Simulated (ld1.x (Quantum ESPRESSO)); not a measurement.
## Pseudopotential generation for Ga (Z = 31): PAW, PBE, scalar-relativistic.

Ga, PAW, made with ld1.x (Quantum ESPRESSO) 7.5 (PBE, scalar-relativistic). Core [Ne] 3s2, reference 3p6 3d10 4s2 4p1. Waves: 4s (bound): rcut 1.25, rcutus 1.60 bohr; 4s channel at 0.6 Ry: rcut 1.25, rcutus 1.60 bohr; 3p (bound): rcut 0.95, rcutus 1.00 bohr; 4p (bound): rcut 0.95, rcutus 1.00 bohr; 3d (bound): rcut 0.65, rcutus 0.85 bohr; 3d channel at -0.15 Ry: rcut 0.65, rcutus 0.85 bohr. Local part: all-electron potential smoothed inside 0.70 bohr (lloc = -1). Core correction: a·sin(br)/r model core, default radius (ld1.x builds one for every PAW set, though the input has nlcc=.false.). Augmentation charge: BESSEL, radius 0.55 bohr.

All-electron outer shells of the reference configuration (PBE, scalar-relativistic, ld1.x):

```json
{"shell": "2p", "level (eV)": "-1098.84", "outermost node (bohr)": "–", "outermost maximum (bohr)": "0.15"}
{"shell": "3s", "level (eV)": "-148.13", "outermost node (bohr)": "0.27", "outermost maximum (bohr)": "0.56"}
{"shell": "3p", "level (eV)": "-98.86", "outermost node (bohr)": "0.24", "outermost maximum (bohr)": "0.56"}
{"shell": "3d", "level (eV)": "-19.15", "outermost node (bohr)": "–", "outermost maximum (bohr)": "0.53"}
{"shell": "4s", "level (eV)": "-8.95", "outermost node (bohr)": "0.81", "outermost maximum (bohr)": "1.90"}
{"shell": "4p", "level (eV)": "-2.58", "outermost node (bohr)": "0.87", "outermost maximum (bohr)": "2.53"}
```

Calculated quality:

```json
{
 "Ghost test": "ghost state, extra bound levels that the all-electron valence spectrum of the same l lacks: s at -326.3 eV (p not tested); a true bound ghost makes a file unfit for plane-wave use (spherical-Bessel basis up to 400 Ry, 20 bohr box)",
 "Largest excitation error": "-77 meV (all-electron minus pseudo) for 3p5 3d10 4s2 4p1, out of 7 test configurations",
 "Lowest eigenvalue of the overlap operator": "-0.06 (p channel); it is negative, so in a basis up to 400 Ry S is not positive definite and the file is unfit for use"
}
```

Note: ghost state, extra bound levels that the all-electron valence spectrum of the same l lacks: s at -326.3 eV (p not tested). A true bound ghost makes a file unfit for plane-wave use. Its overlap operator is not positive definite in a basis up to 400 Ry (lowest eigenvalue p -0.06), so the file is unfit for use: the generalised eigenproblem breaks down once the basis is large enough, and its test numbers describe a broken file.

Generation and tests took about 1.6 s on one core of a shared server CPU.
